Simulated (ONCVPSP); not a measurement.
## PBE ONCV dataset for magnesium (Mg), scalar-relativistic all-electron reference.

Input for ONCVPSP 4.0.1:

```
# ATOM AND REFERENCE CONFIGURATION
# atsym  z   nc   nv     iexc    psfile
  Mg 12.00    1    3        4      upf
#
#   n    l    f
    1    0    2.00
    2    0    2.00
    2    1    6.00
    3    0    1.50
#
# PSEUDOPOTENTIAL AND OPTIMIZATION
# lmax
    1
#
#   l,   rc,      ep,       ncon, nbas, qcut
    0    1.10    0.00    4    7    8.60
    1    0.80    0.00    4    7   18.80
#
# LOCAL POTENTIAL
# lloc, lpopt,  rc(5),   dvloc0
    4    3    0.65    2.00
#
# VANDERBILT-KLEINMAN-BYLANDER PROJECTORs
# l, nproj, debl
    0    2    3.50
    1    2    1.90
#
# MODEL CORE CHARGE
# icmod, fcfact, rcfact
    0    0.00    0.00
#
# LOG DERIVATIVE ANALYSIS
# epsh1, epsh2, depsh
   -5.00    5.00    0.04
#
# OUTPUT GRID
# rlmax, drl
    6.00    0.01
#
# TEST CONFIGURATIONS
# ncnf
    4
# nvcnf
#   n    l    f
    3
    2    0    2.00
    2    1    6.00
    3    0    2.00
#
    3
    2    0    2.00
    2    1    6.00
    3    0    1.00
#
    3
    2    0    2.00
    2    1    6.00
    3    0    0.00
#
    4
    2    0    2.00
    2    1    6.00
    3    0    0.00
    3    1    1.00
#
```

Command:

```bash
oncvpsp.x < Mg.dat > Mg.out
```

Resulting log (shortened: citation, most of the input echo, consistency checks and plot data are left out):

```
ONCVPSP  (Optimized Norm-Conservinng Vanderbilt PSeudopotential)
scalar-relativistic version 4.0.1

#   n    l    f        energy (Ha)
    1    0    2.00    -4.6450057E+01
    2    0    2.00    -3.0908771E+00
    2    1    6.00    -1.8695332E+00
    3    0    1.50    -2.9104377E-01

Reference configufation results
  iterations    24
  all-electron total energy (Ha)   -2.00164272D+02

Begin loop to  construct optimized pseudo wave functions
and semi-local pseudopoentials for all angular momenta

Calculating optimized projector #   1

 for l=   0

    Fraction of norm inside rc  0.896773
    Optimizing pswf for qcut=   8.60 a_B^-1,  ecut=  37.00 Ha
    Residual kinetic energy error=  1.73D-05 Ha

    Energy error per electron        Cutoff
         Ha          eV             Ha
         0.01000     0.27211       15.57
         0.00100     0.02721       20.20
         0.00010     0.00272       24.29
         0.00001     0.00027       58.26

Calculating optimized projector #   2

 for l=   0

    Fraction of norm inside rc  0.027970
    Optimizing pswf for qcut=   8.60 a_B^-1,  ecut=  37.00 Ha
    Residual kinetic energy error=  1.69D-05 Ha

    Energy error per electron        Cutoff
         Ha          eV             Ha
         0.01000     0.27211        9.78
         0.00100     0.02721       14.91
         0.00010     0.00272       19.83
         0.00001     0.00027       41.96

   Wellstate for l =  1  n =  3
     eigenvalue =   0.0305
     asymptotic potential =   0.5305
     half-point radius =  3.7505

Calculating optimized projector #   1

 for l=   1

    Fraction of norm inside rc  0.691232
    Optimizing pswf for qcut=  18.82 a_B^-1,  ecut= 177.02 Ha
    Residual kinetic energy error=  2.45D-07 Ha

    Energy error per electron        Cutoff
         Ha          eV             Ha
         0.01000     0.27211       95.64
         0.00100     0.02721      120.13
         0.00010     0.00272      139.65
         0.00001     0.00027      155.22

Calculating optimized projector #   2

 for l=   1

    Fraction of norm inside rc  0.037888
    Optimizing pswf for qcut=  18.82 a_B^-1,  ecut= 177.02 Ha
    Residual kinetic energy error=  5.01D-08 Ha

    Energy error per electron        Cutoff
         Ha          eV             Ha
         0.01000     0.27211       66.82
         0.00100     0.02721       97.50
         0.00010     0.00272      122.71
         0.00001     0.00027      143.74

Construct Vanderbilt / Kleinmman-Bylander projectors

B matrix Hermiticity error, ll=   0
   1   2    1.6918E-04

  Orthonormal projector coefficients  6.3744E+00  1.3471E+00

B matrix Hermiticity error, ll=   1
   1   2    1.3301E-04

  Orthonormal projector coefficients -1.9038E+01 -4.2724E+00

Pseudoatom total energy  -63.232818

Diagnostic tests using Vanderbilt-Kleinman-Bylander pseudopotentials
  1 or more projectors used as specified by nproj input data

   l    rcore       rmatch      e in        delta e   norm test  slope test

   0   1.1004035   1.1338141  -3.0908771   0.0000011   1.0001223   1.0001213
   0   1.1004035   1.1338141  -0.2910438   0.0000043   1.0000450   1.0000381

   1   0.8014178   0.8257505  -1.8695332  -0.0000442   1.0001190   1.0001572
   1   0.8014178   0.8257505   0.0304668  -0.0000207   1.0002535   1.0002535

 Testing for bound ghosts
   n   l    E NL Schr. Eq   E Basis Diag.   E Cutoff

   1   0       -3.090876       -3.090812    156.13
   2   0       -0.291040        0.050854    156.13

   2   1       -1.869577       -1.859841    345.53

 Testing for highly-localized positive-energy ghosts
       l    <radius>/rc     E Basis Diag.   E Cutoff

Test configuration 0

   n   l     f        eae           eps        diff
   1   0  2.0000  -46.45005748
   2   0  2.0000   -3.09087706   -3.09087600    1.07D-06
   2   1  6.0000   -1.86953323   -1.86957745   -4.42D-05
   3   0  1.5000   -0.29104377   -0.29103951    4.26D-06

    Total energies and differences
      AE_ref= -2.00164272D+02  AE_tst= -2.00164272D+02  dif=  0.00D+00
      PS_ref= -6.32328180D+01  PS_tst= -6.32328180D+01  dif= -1.35D-13
      PSP excitation error=  1.35D-13

Test configuration 1

   n   l     f        eae           eps        diff
   1   0  2.0000  -46.29130288
   2   0  2.0000   -2.93426666   -2.93419287    7.38D-05
   2   1  6.0000   -1.71302518   -1.71301109    1.41D-05
   3   0  2.0000   -0.17292380   -0.17291953    4.27D-06

    Total energies and differences
      AE_ref= -2.00164272D+02  AE_tst= -2.00279817D+02  dif= -1.16D-01
      PS_ref= -6.32328180D+01  PS_tst= -6.33483631D+01  dif= -1.16D-01
      PSP excitation error=  6.56D-07

Test configuration 2

   n   l     f        eae           eps        diff
   1   0  2.0000  -46.63013699
   2   0  2.0000   -3.26756754   -3.26768242   -1.15D-04
   2   1  6.0000   -2.04605563   -2.04619707   -1.41D-04
   3   0  1.0000   -0.41813532   -0.41813395    1.37D-06

    Total energies and differences
      AE_ref= -2.00164272D+02  AE_tst= -1.99987287D+02  dif=  1.77D-01
      PS_ref= -6.32328180D+01  PS_tst= -6.30558302D+01  dif=  1.77D-01
      PSP excitation error= -2.47D-06

Test configuration 3

   n   l     f        eae           eps        diff
   1   0  2.0000  -47.04686345
   2   0  2.0000   -3.67376858   -3.67423926   -4.71D-04
   2   1  6.0000   -2.45137639   -2.45188932   -5.13D-04

    Total energies and differences
      AE_ref= -2.00164272D+02  AE_tst= -1.99435128D+02  dif=  7.29D-01
      PS_ref= -6.32328180D+01  PS_tst= -6.25036563D+01  dif=  7.29D-01
      PSP excitation error= -1.75D-05

Test configuration 4

   n   l     f        eae           eps        diff
   1   0  2.0000  -46.69817191
   2   0  2.0000   -3.33455652   -3.33477231   -2.16D-04
   2   1  6.0000   -2.11235916   -2.11297340   -6.14D-04
   3   1  1.0000   -0.28692889   -0.28694100   -1.21D-05

    Total energies and differences
      AE_ref= -2.00164272D+02  AE_tst= -1.99826784D+02  dif=  3.37D-01
      PS_ref= -6.32328180D+01  PS_tst= -6.28953345D+01  dif=  3.37D-01
      PSP excitation error=  5.22D-06
```

The run took about 2.8 s on one core of a shared server CPU.
